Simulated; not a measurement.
Program: an electronic-structure code. Geometries: PBE0-D4/def2-TZVP. ΔE: electronic, gas phase. CCSD(T)/CBS is the MP2 limit (def2-TZVPP, def2-QZVPP) plus CCSD(T) − MP2 in def2-TZVPP, frozen cores. This one scheme is used for every species. Functionals use def2-TZVPP. B3LYP here is the variant with VWN-RPA as its local correlation; programs differ in this. HSE06 is defined as in plane-wave codes. For Ge outer-core shells are correlated without core-valence functions, which leaves a few kJ/mol of doubt a bond. Scalar relativity is left out up to krypton. Each species was taken in one conformer, which may not be the lowest.

`CC[SiH](C)F` + `C#[C][GeH2][CH3]` → `[CH3][GeH2][C]#C[SiH](C)F` + `CC`  (formal exchange of groups at the Si–C bond)

`CC[SiH](C)F`:

```xyz
14

C    -0.505    1.533   -0.839
C    -0.946    0.704    0.366
Si   -0.314   -1.049    0.369
C     1.540   -1.157    0.317
F    -0.888   -1.787   -0.942
H    -0.921    2.543   -0.805
H     0.583    1.630   -0.883
H    -0.830    1.074   -1.776
H    -2.039    0.663    0.421
H    -0.619    1.178    1.300
H    -0.849   -1.790    1.544
H     1.942   -0.661   -0.570
H     1.977   -0.681    1.199
H     1.868   -2.199    0.300
```

`C#[C][GeH2][CH3]`:

```xyz
10

C     2.277    1.255   -0.576
C     1.375    0.687   -0.012
Ge   -0.067   -0.212    0.851
C    -1.441   -0.619   -0.468
H     3.076    1.756   -1.072
H     0.494   -1.492    1.489
H    -0.605    0.716    1.952
H    -2.277   -1.134    0.008
H    -1.029   -1.259   -1.248
H    -1.805    0.302   -0.923
```

`[CH3][GeH2][C]#C[SiH](C)F`:

Cartesian coordinates in Å:
```
C -2.525 -1.020 1.783
Ge -1.052 0.088 2.408
C 0.154 0.387 0.957
C 0.917 0.561 0.029
Si 2.021 0.836 -1.393
C 1.368 -0.006 -2.906
F 3.460 0.233 -1.036
H -3.226 -1.208 2.597
H -2.144 -1.974 1.417
H -3.052 -0.516 0.972
H -1.544 1.461 2.892
H -0.261 -0.603 3.529
H 2.197 2.294 -1.594
H 0.390 0.403 -3.170
H 2.042 0.141 -3.753
H 1.255 -1.078 -2.733
```

`CC`:

```xyz
8

C    -0.300   -0.143   -0.683
C     0.300    0.143    0.683
H    -1.388   -0.229   -0.630
H    -0.068    0.653   -1.395
H     0.083   -1.078   -1.099
H     1.388    0.229    0.630
H     0.068   -0.653    1.395
H    -0.082    1.078    1.099
```

| level | ΔE (kcal/mol) | difference from CCSD(T)/CBS |
| --- | --- | --- |
| LDA (SPW92) | -10.0 | 1.3 |
| PBE-D4 | -11.3 | 0.0 |
| revPBE-D4 | -11.3 | 0.0 |
| BLYP-D4 | -12.1 | -0.8 |
| r2SCAN-D4 | -12.0 | -0.7 |
| B97M-V | -12.6 | -1.3 |
| PBE0-D4 | -11.2 | 0.1 |
| B3LYP-D4 | -11.9 | -0.6 |
| r2SCANh-D4 | -11.9 | -0.6 |
| r2SCAN0-D4 | -11.7 | -0.4 |
| HSE06-D4 | -11.3 | 0.0 |
| BHLYP-D4 | -12.0 | -0.7 |
| CAM-B3LYP-D4 | -11.4 | -0.1 |
| ωB97X-V | -10.7 | 0.6 |
| ωB97M-V | -10.5 | 0.8 |
| B2PLYP | -12.6 | -1.3 |
| PBE-QIDH | -11.8 | -0.5 |
| PBE | -11.8 | -0.5 |
| revPBE | -12.6 | -1.3 |
| r2SCAN | -12.1 | -0.8 |
| PBE0 | -11.6 | -0.3 |
| B3LYP | -12.8 | -1.5 |
| r2SCANh | -11.9 | -0.6 |
| r2SCAN0 | -11.7 | -0.4 |
| BHLYP | -12.6 | -1.3 |
| CAM-B3LYP | -11.8 | -0.5 |
| RPA@PBE/def2-TZVPP | -11.8 | -0.5 |
| HF/def2-SVP | -13.0 | -1.7 |
| MP2/def2-SVP | -12.2 | -0.9 |
| CCSD/def2-SVP | -11.6 | -0.3 |
| CCSD(T)/def2-SVP | -11.8 | -0.5 |
| HF/def2-TZVPP | -13.3 | -2.0 |
| SCS-MP2/def2-TZVPP | -12.5 | -1.2 |
| CCSD/def2-TZVPP | -11.5 | -0.2 |
| CCSD(T)/def2-TZVPP | -11.6 | -0.3 |
| HF/def2-QZVPP | -13.3 | -2.0 |
| MP2/def2-QZVPP | -12.1 | -0.8 |
| SCS-MP2/def2-QZVPP | -12.4 | -1.1 |
| MP2/CBS(def2) | -11.9 | -0.6 |
| CCSD/CBS(def2) | -11.2 | 0.1 |
| CCSD(T)/CBS | -11.3 | 0 |

Largest T1 diagnostic among the species: 0.012.

In def2-TZVPP, CCSD(T) changes the Hartree–Fock value by +1.7 kcal/mol (the triples alone add −0.1 kcal/mol) and MP2 changes it by +1.1 kcal/mol. Leaving LDA and LC-ωPBE aside and taking each functional with its dispersion term where it has one, the values spread over 2.1 kcal/mol, from B97M-V to ωB97M-V. LDA lies +1.9 kcal/mol from PBE without D4.

CCSD(T)/CBS has its own doubt, a few kJ/mol and more with outer-core shells, so smaller differences from it don't rank the levels.

Wall times of runs on species here (8 to 16 atoms): BLYP-D4/def2-TZVPP single point (4 runs), 0.6 to 7.5 s each on 2 to 4 threads, plus one NVIDIA H100 GPU for one of the runs; BHLYP-D4/def2-TZVPP single point (4 runs), 0.65 to 33 s each on 2 to 4 threads, plus one NVIDIA H100 GPU for one of the runs; r2SCAN0-D4/def2-TZVPP single point (4 runs), 0.95 to 18 s each on 2 to 4 threads, plus one NVIDIA H100 GPU for one of the runs; CCSD(T)/def2-SVP single point (4 runs), 0.5 to 7 s each on 2 to 4 threads, plus one NVIDIA H100 GPU for one of the runs; MP2/def2-QZVPP single point (3 runs), 9 to 18 s each on 3 to 4 threads, plus one NVIDIA H100 GPU for one of the runs; CCSD(T)/def2-QZVPP single point, 4.8 min on 2 threads. They ran on AMD EPYC 9R45 or Arm Neoverse V1 (where recorded). Some hosts and some GPUs were shared with other jobs. The program was a development build.
